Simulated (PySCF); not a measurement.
I₃Zr, charge +1, triplet, at a GFN2-xTB geometry of the parent state (such geometries of metal compounds can be far from the true shape) (the multiplicity is a formal guess) (all electrons, no relativity); PBE/3-21G (PySCF).

PySCF was given this input:
```python
from pyscf import gto, scf, dft

mol = gto.Mole()
mol.atom = '''
    Zr   -0.39336319    0.40525880    0.89381686
    I    -1.84730484   -1.56262782   -0.41912409
    I     0.06718708    2.11587631   -1.24441120
    I     2.07699564   -0.85910419    0.98895652
'''
mol.basis = '3-21g'
mol.charge = 1
mol.spin = 2
mol.verbose = 4
mol.build()

mf = dft.UKS(mol)
mf.xc = 'pbe'
mf.kernel()
mf.analyze()
```

Output, abridged:

```
PySCF version 2.14.0

[INPUT] verbose = 4
[INPUT] num. atoms = 4
[INPUT] num. electrons = 198
[INPUT] charge = 1
[INPUT] spin (= nelec alpha-beta = 2S) = 2
[INPUT] symmetry False subgroup None
[INPUT] Mole.unit = angstrom
[INPUT] Symbol           X                Y                Z      unit          X                Y                Z       unit  Magmom
[...]
nuclear repulsion = 2266.72486833897
number of shells = 53
number of NR pGTOs = 324
number of NR cGTOs = 129
basis = 3-21g
ecp = {}

******** <class 'pyscf.dft.uks.UKS'> ********
method = UKS
initial guess = minao
damping factor = 0
level_shift factor = 0
DIIS = <class 'pyscf.scf.diis.CDIIS'>
diis_start_cycle = 1
diis_space = 8
diis_damp = 0
SCF conv_tol = 1e-09
SCF conv_tol_grad = None
SCF max_cycles = 50
direct_scf = True
direct_scf_tol = 1e-13
number electrons alpha = 100  beta = 98
XC library pyscf.dft.libxc version 7.1.2
    S. Lehtola, C. Steigemann, M. J. T. Oliveira, and M. A. L. Marques,  SoftwareX 7, 1–5 (2018)
XC functionals = pbe
    J. P. Perdew, K. Burke, and M. Ernzerhof,  Phys. Rev. Lett. 77, 3865 (1996)
    J. P. Perdew, K. Burke, and M. Ernzerhof,  Phys. Rev. Lett. 78, 1396 (1997)
    J. P. Perdew, K. Burke, and M. Ernzerhof,  Phys. Rev. Lett. 77, 3865 (1996)
    J. P. Perdew, K. Burke, and M. Ernzerhof,  Phys. Rev. Lett. 78, 1396 (1997)
radial grids:
    Treutler-Ahlrichs [JCP 102, 346 (1995); DOI:10.1063/1.469408] (M4) radial grids

becke partition: Becke, JCP 88, 2547 (1988); DOI:10.1063/1.454033
pruning grids: <function nwchem_prune>
grids dens level: 3
symmetrized grids: False
atomic radii adjust function: <function treutler_atomic_radii_adjust>
small_rho_cutoff = 0
Set gradient conv threshold to 3.16228e-05
tot grids = 88264
init E= -24135.5037103003

cycle= 1 E= -24191.7358741778  delta_E= -56.2  |g|= 0.322  |ddm|= 2.64

cycle= 2 E= -24191.3212864158  delta_E= 0.415  |g|= 0.583  |ddm|= 2.26

cycle= 3 E= -24191.5511366338  delta_E= -0.23  |g|= 0.563  |ddm|= 2.37

cycle= 4 E= -24191.6714096755  delta_E= -0.12  |g|= 0.422  |ddm|= 0.708

cycle= 5 E= -24191.6548043059  delta_E= 0.0166  |g|= 0.41  |ddm|= 0.683

cycle= 6 E= -24191.7207870678  delta_E= -0.066  |g|= 0.258  |ddm|= 1.24

cycle= 7 E= -24191.7577571863  delta_E= -0.037  |g|= 0.18  |ddm|= 1.22

cycle= 8 E= -24191.7930067163  delta_E= -0.0352  |g|= 0.0687  |ddm|= 0.993

cycle= 9 E= -24191.7978299653  delta_E= -0.00482  |g|= 0.0306  |ddm|= 0.478

cycle= 10 E= -24191.7990732963  delta_E= -0.00124  |g|= 0.0113  |ddm|= 0.255

cycle= 11 E= -24191.7992249837  delta_E= -0.000152  |g|= 0.00621  |ddm|= 0.129

cycle= 12 E= -24191.7992853341  delta_E= -6.04e-05  |g|= 0.00152  |ddm|= 0.0511

cycle= 13 E= -24191.7992893815  delta_E= -4.05e-06  |g|= 0.000666  |ddm|= 0.0189

cycle= 14 E= -24191.7992906983  delta_E= -1.32e-06  |g|= 0.000225  |ddm|= 0.00703

cycle= 15 E= -24191.7992915605  delta_E= -8.62e-07  |g|= 0.000316  |ddm|= 0.0159

cycle= 16 E= -24191.7992918277  delta_E= -2.67e-07  |g|= 0.00015  |ddm|= 0.00834

cycle= 17 E= -24191.799291867  delta_E= -3.93e-08  |g|= 5.85e-06  |ddm|= 0.00121

cycle= 18 E= -24191.799291867  delta_E= -7.28e-12  |g|= 5.18e-06  |ddm|= 4.39e-05

Extra cycle  E= -24191.7992918628  delta_E= 4.21e-09  |g|= 5.23e-05  |ddm|= 0.000386
converged SCF energy = -24191.7992918628  <S^2> = 2.002468  2S+1 = 3.0016449
**** SCF Summaries ****
Total Energy =                      -24191.799291862833343
Nuclear Repulsion Energy =            2266.724868338974829
One-electron Energy =               -37799.118273505140678
Two-electron Energy =                11340.594113303333870
Two-electron Coulomb Energy =        11979.786308299044322
DFT Exchange-Correlation Energy =     -639.192194995710224
**** MO energy ****
                             alpha | beta                alpha | beta
[...]
To work with the spin densities directly, `use mulliken_meta_spin()` only printing them here.

 ** Mulliken spin pop alpha/beta on meta-lowdin orthogonal AOs **
 ** Mulliken Spin Density (per AO)  **
spin_pop of  0 Zr 1s        0.00000
spin_pop of  0 Zr 2s        0.00000
spin_pop of  0 Zr 3s        0.00000
spin_pop of  0 Zr 4s        0.00007
spin_pop of  0 Zr 5s        0.05646
spin_pop of  0 Zr 6s        0.00050
spin_pop of  0 Zr 2px      -0.00000
spin_pop of  0 Zr 2py      -0.00000
spin_pop of  0 Zr 2pz      -0.00000
spin_pop of  0 Zr 3px      -0.00000
spin_pop of  0 Zr 3py      -0.00000
spin_pop of  0 Zr 3pz      -0.00000
spin_pop of  0 Zr 4px      -0.00001
spin_pop of  0 Zr 4py      -0.00001
spin_pop of  0 Zr 4pz      -0.00004
spin_pop of  0 Zr 5px      -0.00050
spin_pop of  0 Zr 5py      -0.00046
spin_pop of  0 Zr 5pz       0.00241
spin_pop of  0 Zr 6px       0.00013
spin_pop of  0 Zr 6py       0.00015
spin_pop of  0 Zr 6pz       0.00109
spin_pop of  0 Zr 3dxy      0.00000
spin_pop of  0 Zr 3dyz      0.00000
spin_pop of  0 Zr 3dz^2     0.00000
spin_pop of  0 Zr 3dxz      0.00000
spin_pop of  0 Zr 3dx2-y2    0.00000
spin_pop of  0 Zr 4dxy      0.05917
spin_pop of  0 Zr 4dyz      0.28405
spin_pop of  0 Zr 4dz^2     0.29085
spin_pop of  0 Zr 4dxz      0.26102
spin_pop of  0 Zr 4dx2-y2    0.00171
spin_pop of  0 Zr 5dxy      0.00018
spin_pop of  0 Zr 5dyz      0.00073
spin_pop of  0 Zr 5dz^2     0.00074
spin_pop of  0 Zr 5dxz      0.00068
spin_pop of  0 Zr 5dx2-y2    0.00003
spin_pop of  1 I 1s       -0.00000
spin_pop of  1 I 2s       -0.00000
spin_pop of  1 I 3s       -0.00000
spin_pop of  1 I 4s       -0.00000
spin_pop of  1 I 5s        0.00097
spin_pop of  1 I 6s        0.00034
spin_pop of  1 I 2px       0.00000
spin_pop of  1 I 2py       0.00000
spin_pop of  1 I 2pz       0.00000
spin_pop of  1 I 3px       0.00001
spin_pop of  1 I 3py       0.00001
spin_pop of  1 I 3pz       0.00001
spin_pop of  1 I 4px       0.00003
spin_pop of  1 I 4py       0.00006
spin_pop of  1 I 4pz       0.00003
spin_pop of  1 I 5px       0.07992
spin_pop of  1 I 5py       0.16246
spin_pop of  1 I 5pz       0.10286
spin_pop of  1 I 6px       0.00013
spin_pop of  1 I 6py       0.00010
spin_pop of  1 I 6pz       0.00005
spin_pop of  1 I 3dxy      0.00000
spin_pop of  1 I 3dyz      0.00000
spin_pop of  1 I 3dz^2     0.00000
spin_pop of  1 I 3dxz      0.00000
spin_pop of  1 I 3dx2-y2    0.00000
spin_pop of  1 I 4dxy     -0.00000
spin_pop of  1 I 4dyz     -0.00000
spin_pop of  1 I 4dz^2     0.00000
spin_pop of  1 I 4dxz      0.00000
spin_pop of  1 I 4dx2-y2    0.00000
spin_pop of  2 I 1s       -0.00000
spin_pop of  2 I 2s       -0.00000
spin_pop of  2 I 3s       -0.00000
spin_pop of  2 I 4s       -0.00000
spin_pop of  2 I 5s        0.00097
spin_pop of  2 I 6s        0.00034
spin_pop of  2 I 2px       0.00000
spin_pop of  2 I 2py       0.00000
spin_pop of  2 I 2pz       0.00000
spin_pop of  2 I 3px       0.00002
spin_pop of  2 I 3py       0.00000
spin_pop of  2 I 3pz       0.00000
spin_pop of  2 I 4px       0.00010
spin_pop of  2 I 4py       0.00000
spin_pop of  2 I 4pz       0.00001
spin_pop of  2 I 5px       0.29578
spin_pop of  2 I 5py       0.01200
spin_pop of  2 I 5pz       0.03761
spin_pop of  2 I 6px       0.00011
spin_pop of  2 I 6py       0.00014
spin_pop of  2 I 6pz       0.00003
spin_pop of  2 I 3dxy      0.00000
spin_pop of  2 I 3dyz      0.00000
spin_pop of  2 I 3dz^2     0.00000
spin_pop of  2 I 3dxz      0.00000
spin_pop of  2 I 3dx2-y2    0.00000
spin_pop of  2 I 4dxy     -0.00000
spin_pop of  2 I 4dyz     -0.00000
spin_pop of  2 I 4dz^2     0.00000
spin_pop of  2 I 4dxz     -0.00000
spin_pop of  2 I 4dx2-y2   -0.00000
spin_pop of  3 I 1s       -0.00000
spin_pop of  3 I 2s       -0.00000
spin_pop of  3 I 3s       -0.00000
spin_pop of  3 I 4s       -0.00000
spin_pop of  3 I 5s        0.00097
spin_pop of  3 I 6s        0.00034
spin_pop of  3 I 2px       0.00000
spin_pop of  3 I 2py       0.00000
spin_pop of  3 I 2pz       0.00000
spin_pop of  3 I 3px       0.00000
spin_pop of  3 I 3py       0.00002
spin_pop of  3 I 3pz       0.00000
spin_pop of  3 I 4px       0.00002
spin_pop of  3 I 4py       0.00009
spin_pop of  3 I 4pz       0.00001
spin_pop of  3 I 5px       0.05922
spin_pop of  3 I 5py       0.25646
spin_pop of  3 I 5pz       0.02956
spin_pop of  3 I 6px       0.00009
spin_pop of  3 I 6py       0.00010
spin_pop of  3 I 6pz       0.00008
spin_pop of  3 I 3dxy      0.00000
spin_pop of  3 I 3dyz      0.00000
spin_pop of  3 I 3dz^2     0.00000
spin_pop of  3 I 3dxz      0.00000
spin_pop of  3 I 3dx2-y2   -0.00000
spin_pop of  3 I 4dxy     -0.00000
spin_pop of  3 I 4dyz      0.00000
spin_pop of  3 I 4dz^2     0.00000
spin_pop of  3 I 4dxz      0.00000
spin_pop of  3 I 4dx2-y2   -0.00000
 ** Mulliken Spin Density (per atom)  **
spin density of  0 Zr =      0.95893
spin density of  1 I =      0.34697
spin density of  2 I =      0.34713
spin density of  3 I =      0.34697
 ** Mulliken pop alpha/beta on meta-lowdin orthogonal AOs **
 ** Mulliken pop       alpha | beta **
In total           100.00000 | 98.00000
 ** Mulliken atomic charges   ( Nelec_alpha | Nelec_beta ) **
charge of  0Zr =      0.66124  (    20.14885     19.18991 )
charge of  1I =      0.11293  (    26.61702     26.27005 )
charge of  2I =      0.11304  (    26.61704     26.26992 )
charge of  3I =      0.11279  (    26.61709     26.27012 )

WARN: System has nonzero charge 1; the dipole moment is origin-dependent.
Location of origin: [0. 0. 0.]

Dipole moment(X, Y, Z, Debye): -1.34667,  1.38782,  3.05591
```
